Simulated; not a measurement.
F3H3Si2 (`F[SiH2][SiH](F)F`). Charge 0, multiplicity 1.

```
atom   x (Å)   y (Å)   z (Å)
  F1  -1.310  -0.988  -1.585
 Si2  -0.361  -1.097  -0.297
 Si3   0.386   1.065   0.264
  F4  -0.838   1.941   0.780
  F5   1.411   0.919   1.476
  H6   0.790  -1.969  -0.641
  H7  -1.138  -1.700   0.815
  H8   1.060   1.829  -0.810
```

Task: What are the harmonic wavenumbers in cm⁻¹ at PBE0-D4/def2-TZVP (finite differences of forces, unscaled)? (Best estimate.)

Result: The calculation gave: 40, 104, 188, 213, 320, 429, 522, 726, 796, 820, 841, 859, 920, 943, 949, 2227, 2240, 2246.

Task: Is this a minimum?

Result: Yes, all 18 modes are real.

Task: Give the ideal-gas thermochemistry at 298.15 K and 1 bar (rigid rotor, harmonic oscillator; point group C1, symmetry number 1).

Result: Zero-point energy 92.0 kJ/mol; H(298) − E = 112.7 kJ/mol; entropy 355.0 J/(mol·K), of which translation 168.2, rotation 115.5, vibration 71.3; G(298) − E = 6.9 kJ/mol. Modes under 100 cm⁻¹ are hindered rotations or soft bends, so the harmonic entropy is rough.

Wall times of runs on this molecule (8 atoms): PBE0-D4/def2-TZVP relaxation, 13 s; PBE0-D4/def2-TZVP vibrational analysis, 64 s. They ran on 4 threads of AMD EPYC 7B13. The hosts were shared with other jobs. The program was a development build.
